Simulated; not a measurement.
Saddle point of C$_{2}$H$_{7}$BClF, closed shell (C₂H₆BF ([CH3][B]([CH3])[F]) + HCl → C₂H₆BCl ([CH3][B]([CH3])[Cl]) + HF; bonds formed: B1–Cl6, F2–H5; bonds broken: B1–F2, H5–Cl6), PBE0-D4/def2-TZVP structure:

| atom | x (Å) | y (Å) | z (Å) |
| --- | --- | --- | --- |
| B1 | 0.1014 | -0.0800 | 0.1522 |
| F2 | 1.3735 | -0.0171 | 1.0833 |
| C3 | 0.5042 | -0.5409 | -1.2837 |
| C4 | -0.8765 | 1.0881 | 0.4925 |
| H5 | 0.8743 | -0.9412 | 1.5427 |
| Cl6 | -0.4171 | -1.7707 | 1.2996 |
| H7 | 1.1943 | -1.3865 | -1.2887 |
| H8 | -0.3790 | -0.8185 | -1.8645 |
| H9 | 0.9859 | 0.2908 | -1.8104 |
| H10 | -1.0235 | 1.2304 | 1.5646 |
| H11 | -0.4829 | 2.0235 | 0.0789 |
| H12 | -1.8543 | 0.9220 | 0.0337 |

Energies are electronic, without zero-point energy. Barriers and step energies count from the start structure reached by relaxing down the imaginary mode; all methods use the PBE0-D4 structures, on which another method's saddle can fall below an end. Program: an electronic-structure code. Basis: def2-TZVPP, with def2-QZVPP for the basis limit. Cores are frozen in the correlated methods. B3LYP uses VWN-RPA correlation. Extrapolation: Hartree–Fock as exp(−7.88 √X), correlation as X^−2.97.

| method | barrier (eV) | step energy (eV) |
| --- | --- | --- |
| SPW92 | 0.561 | 0.397 |
| PBE-D4 | ? | 0.390 |
| BLYP-D4 | 1.101 | 0.481 |
| r2SCAN-D4 | 0.983 | 0.463 |
| B97M-V | 1.226 | 0.525 |
| PBE0-D4 | 1.019 | 0.409 |
| B3LYP-D4 | 1.195 | 0.499 |
| r2SCAN0-D4 | 1.076 | 0.460 |
| BHLYP-D4 | 1.364 | 0.538 |
| CAM-B3LYP-D4 | 1.218 | 0.558 |
| wB97X-V | 1.151 | 0.490 |
| wB97M-V | 1.104 | 0.482 |
| B2PLYP | ? | 0.513 |
| PBE-QIDH | 1.099 | 0.427 |
| RPA on PBE | 1.171 | 0.526 |
| HF | ? | 0.669 |
| MP2 | 1.075 | 0.409 |
| CCSD | 1.321 | 0.522 |
| CCSD(T) | 1.191 | 0.487 |

Task: Fill in the withheld barriers. (Judge from chemistry; the value comes from the calculation.)

Result: By the calculation: HF 1.892; PBE-D4 0.885; B2PLYP 1.234 eV. Each is the energy of the saddle less that of the start structure, by the same method.

For comparison, the barrier by CCSD(T) at an estimated basis limit (MP2 extrapolated from triple and quadruple zeta, plus CCSD(T) − MP2 in triple zeta) is 1.181 eV.

The T1 diagnostic stays at or below 0.011.

Labels in which every atom is bracketed show which atoms are joined, not bond orders.

For scale, one of the runs: CCSD(T)/def2-TZVPP, 264 basis functions, launched by `dft run in.yaml --threads 8 --pin off --events-out ev --progress --plain --max-ram 19148MiB`. The run took 22 s on 8 CPU threads of an Intel Xeon 6975P-C (shared host), with 7.3 GiB of host memory at its peak.
